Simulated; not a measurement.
Lr+, 102 electrons, occupied as [Rn] 5f14 7s2.

Calculated with a radial shooting solver on a logarithmic mesh with Libxc functionals: Dirac Kohn-Sham, exchange-only LDA, spin-unpolarised, spherical densities, point nucleus.

Energy parts (hartree):
| part | energy |
|---|---|
| total | -37755.7405 |
| kinetic | 50202.8134 |
| electron-nucleus | -101192.1355 |
| Hartree | 13798.9675 |
| exchange | -565.3859 |

Orbitals (lengths in bohr, moments of r in powers of bohr; <r^-3> diverges for s and p1/2):
orbital  occ.  eigenvalue (hartree)  <r^-3>
1s1/2       2             -5649.897       -
2s1/2       2             -1103.886       -
2p1/2       2             -1067.499       -
2p3/2       4             -816.1735   53660
3s1/2       2             -288.3266       -
3p1/2       2             -271.9401       -
3p3/2       4             -212.3323   14000
3d3/2       4             -187.8711    2521
3d5/2       6             -176.7242    1800
4s1/2       2             -78.18993       -
4p1/2       2             -70.60758       -
4p3/2       4             -54.20354    3928
4d3/2       4             -42.63574   680.8
4d5/2       6             -39.78627   470.3
4f5/2       6             -24.52838   123.8
4f7/2       8             -23.72285   113.9
5s1/2       2             -18.49101       -
5p1/2       2             -15.31479       -
5p3/2       4             -10.92926    1041
5d3/2       4              -6.38952   156.4
5d5/2       6              -5.75032   105.5
6s1/2       2              -2.84134       -
6p1/2       2              -1.87855       -
6p3/2       4              -1.19759   146.8
5f5/2       6              -0.71683   15.80
5f7/2       8              -0.61938   13.98
7s1/2       2              -0.39404       -
6d3/2       0              -0.28365   8.222
6d5/2       0              -0.25224   4.947
7p1/2       0              -0.23828       -
7p3/2       0              -0.18331   12.66

The highest occupied level is 7s1/2 at -10.722 eV. The density falls to 0.001 e/bohr^3 at r = 4.58 bohr.

Run on one thread of a shared host, so times are rough (Arm Neoverse V2): 0.22 s of CPU time, 0.22 s wall, 15 iterations on 2686 mesh points.
